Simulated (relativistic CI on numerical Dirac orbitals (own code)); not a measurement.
Calculated at this level of theory: Dirac-Coulomb-Breit CI, KLI orbitals optimised for each configuration, model QED, unscaled Slater integrals (own radial code, finite nucleus).

CI space (outside the closed core [Ar] 3d10): 4s2 4p6 4d10 4f12, 4s2 4p6 4d10 4f11 5s, 4s2 4p6 4d10 4f10 5s2, 4s2 4p6 4d9 4f13, 4s2 4p6 4d10 4f11 5p, 4s2 4p6 4d10 4f10 5s 5p, 4s2 4p6 4d8 4f14, 4s2 4p6 4d10 4f10 5p2, 4s2 4p6 4d10 4f11 5d, 4s2 4p6 4d10 4f10 5s 5d, 4s2 4p5 4d10 4f13, 4s2 4p6 4d9 4f11 5s2, 4s2 4p6 4d9 4f12 5s, 4s2 4p6 4d10 4f11 5f, 4s2 4p6 4d10 4f11 6s, 4s2 4p6 4d9 4f12 5p, 4s2 4p6 4d10 4f11 6p, 4s 4p6 4d10 4f13, 4s2 4p6 4d10 4f11 5g, 4s2 4p6 4d8 4f13 5s, 4s2 4p4 4d10 4f14, 4s2 4p6 4d10 4f11 6d, 4s2 4p6 4d10 4f11 7s, 4s2 4p6 4d10 4f11 6g, 4s2 4p5 4d9 4f14, 4s2 4p5 4d10 4f12 5s, 4p6 4d10 4f14, 4s 4p6 4d10 4f11 5s2, 4s 4p6 4d9 4f14, 4s 4p6 4d9 4f13 5s, 4s 4p6 4d10 4f12 5s, 4s2 4p4 4d10 4f13 5s, 4s 4p5 4d10 4f14, 4s 4p6 4d10 4f12 6s, 4s 4p6 4d10 4f12 7s. Levels of other configurations are missing.

At this charge transitions that keep the count of f electrons are usually good to a few per cent. Terms inside the open d or f shell come out 10 to 20 % too wide with unscaled integrals. Levels that differ in their count of f electrons can be misplaced by several ten thousand cm⁻¹, since the correlation energy of f electrons is missing or only estimated; rates across such gaps can be off by orders of magnitude.

Outline of the computed level scheme of At XXVIII. Lowest level of each configuration: 4s2 4p6 4d10 4f12 3H_6 at 0.000 eV; 4s2 4p6 4d10 4f11 5s 5I°_8 at 98.201 eV.

Some strong electric-dipole decays among the lowest 45 levels: 4s2 4p6 4d10 4f11 5s 3D°_1 → 4s2 4p6 4d10 4f12 1D_2 (1.0e+06 s⁻¹); 4s2 4p6 4d10 4f11 5s 3G°_3 → 4s2 4p6 4d10 4f12 1D_2 (8.1e+05 s⁻¹); 4s2 4p6 4d10 4f11 5s 3P°_2 → 4s2 4p6 4d10 4f12 1D_2 (7.4e+05 s⁻¹); 4s2 4p6 4d10 4f11 5s 3D°_3 → 4s2 4p6 4d10 4f12 3F_4 (5.9e+05 s⁻¹); 4s2 4p6 4d10 4f11 5s 3H°_6 → 4s2 4p6 4d10 4f12 3H_6 (4.9e+05 s⁻¹); 4s2 4p6 4d10 4f11 5s 5F°_2 → 4s2 4p6 4d10 4f12 1D_2 (4.6e+05 s⁻¹); 4s2 4p6 4d10 4f11 5s 3G°_4 → 4s2 4p6 4d10 4f12 3F_4 (3.7e+05 s⁻¹); 4s2 4p6 4d10 4f11 5s 3H°_5 → 4s2 4p6 4d10 4f12 3H_6 (2.9e+05 s⁻¹).

LS names give the leading component of a level, which can be under half, so a name can repeat, a term be missing and a line seem to break the LS rules.

The calculation behind this took 17 s of wall time on one thread (processor not recorded).
